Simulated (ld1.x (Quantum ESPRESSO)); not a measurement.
**uranium (U), TM semilocal: configuration errors across variants**

uranium, norm-conserving Troullier–Martins (semilocal form), made with ld1.x (Quantum ESPRESSO) 7.5 (BP86, scalar-relativistic). Core [Xe] 4f14 5d10, reference 5f3 6s2 6p6 6d1 7s0 7p0 (charge +2). Waves: 6s (bound): rc 2.60 bohr; 6d (bound): rc 2.30 bohr; 5f (bound): rc 1.20 bohr; 6p (bound): rc 2.95 bohr. Local part: the p channel. Core correction: Bessel-smoothed model core inside 1.05 bohr.

All-electron excitation energies from the reference (eV): (1) 5f3 6s2 6p6 6d1 7s1 7p0 -12.205; (2) 5f3 6s2 6p6 6d0 7s0 7p0 18.189; (3) 5f3 6s2 6p6 6d0 7s2 7p0 -13.547; (4) 5f2 6s2 6p6 6d2 7s1 7p0 -9.625.

In the semilocal form every listed channel keeps its own potential, so the choice of the local channel does not act on these tests. It acts once the file is put into the separable form.

A semilocal file is local in each channel, so a ghost entry of none says nothing of the separable form that plane-wave codes build from it.

Tests that are not counted but printed errors over 1 eV. “base”: 5f3 6s2 6p6 6d1 7s1 7p1 (solver errors, printed error -22.5 eV); 5f3 6s2 6p6 6d1 7s2 7p0 (pseudo-atom not self-consistent, printed error -16.1 eV); 1 more. “wave 6p (bound): rc 2.95 bohr becomes 6p (bound): rc 3.52 bohr”: 5f3 6s2 6p6 6d1 7s1 7p1 (solver errors, printed error -22.5 eV); 5f3 6s2 6p6 6d1 7s2 7p0 (pseudo-atom not self-consistent, printed error -16.1 eV); 1 more. “wave 5f (bound): rc 1.20 bohr becomes 5f (bound): rc 1.40 bohr”: 5f3 6s2 6p6 6d1 7s1 7p1 (solver errors, printed error -22.5 eV); 5f3 6s2 6p6 6d1 7s2 7p0 (pseudo-atom not self-consistent, printed error -16.1 eV); 1 more. “local potential the f channel”: 5f3 6s2 6p6 6d1 7s1 7p1 (solver errors, printed error -22.5 eV); 5f3 6s2 6p6 6d1 7s2 7p0 (pseudo-atom not self-consistent, printed error -16.1 eV); 1 more. “wave 6s (bound): rc 2.60 bohr becomes 6s (bound): rc 3.58 bohr”: 5f3 6s2 6p6 6d1 7s1 7p1 (solver errors, printed error -11.8 eV).

3 further variants failed, have other tests or another functional or relativity, and are left out.

A true bound ghost makes a file unfit for plane-wave use even where its test errors are small: the radial tests pick states by their node count and pass the ghost by. Where a test does run into it, the solver fails or the error is huge.

Errors AE − PS in meV (a dash: test not solved or not reliable):

```csv
change,(1),(2),(3),(4),bound ghosts
base,-5612,-12,-12357,-5905,p (extra level of the local part)
wave 6p (bound): rc 2.95 bohr becomes 6p (bound): rc 3.52 bohr,-5612,-9.9,-12357,-5895,p (extra level of the local part)
wave 5f (bound): rc 1.20 bohr becomes 5f (bound): rc 1.40 bohr,-5613,-12,-12357,-5905,p (extra level of the local part)
local potential the f channel,-5612,-12,-12357,-5905,p
wave 6s (bound): rc 2.60 bohr becomes 6s (bound): rc 3.58 bohr,-5188,-11,-11459,-5503,"s, p (extra level of the local part)"
"all radii but the core radius scaled by about 1.24 (s 3.22, p 3.64, d 2.84, f 1.48 bohr)",-5208,-10,-11494,-5497,"s, p (extra level of the local part)"
"form changed from semilocal to separable (Kleinman–Bylander), still TM",+3369,-11,+6667,+4331,p (extra level of the local part)
```

(1) Give the same row for: wave 6d (bound): rc 2.30 bohr becomes 6d (bound): rc 2.46 bohr.

Results:

(1) -5613, -12, -12357, -5905; bound ghosts: p (extra level of the local part). Not counted: 5f3 6s2 6p6 6d1 7s1 7p1 (solver errors, printed error -22.5 eV); 5f3 6s2 6p6 6d1 7s2 7p0 (pseudo-atom not self-consistent, printed error -16.1 eV); 1 more.

Timing: 8 timed runs behind this took 2.8 to 4.2 s of wall time each (median 4 s), on one thread (processor not recorded).
